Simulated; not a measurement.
Be3+, configuration 1s0.5 2s0.5 (fractional occupations, a model configuration).

Method: non-relativistic Kohn-Sham, SOGGA, spin-polarised, spherical densities, point nucleus; open shells are filled with parallel spins first; computed with a radial shooting solver on a logarithmic mesh with Libxc functionals.

Energy parts (eV):
| part | energy |
|---|---|
| total | -137.321 |
| kinetic | 137.201 |
| electron-nucleus | -273.183 |
| Hartree | 16.124 |
| exchange-correlation | -17.463 |

Orbitals (lengths in bohr, moments of r in powers of bohr; <r^-3> diverges for s and p1/2; r(max) is where P^2 peaks):
[
 {"orbital": "1s up", "occ.": "0.5", "eigenvalue (eV)": "-206.9782", "<r^2>": "0.1817", "<r^-3>": "-", "r(max)": "0.2450"},
 {"orbital": "2s up", "occ.": "0.5", "eigenvalue (eV)": "-45.3171", "<r^2>": "2.812", "<r^-3>": "-", "r(max)": "1.347"}
]

The highest occupied level is 2s up at -45.317 eV. The density falls to 0.001 e/bohr^3 at r = 2.52 bohr. Virial ratio -V/T = 2.00087.

The run behind this took 0.03 s on one thread (processor not recorded).
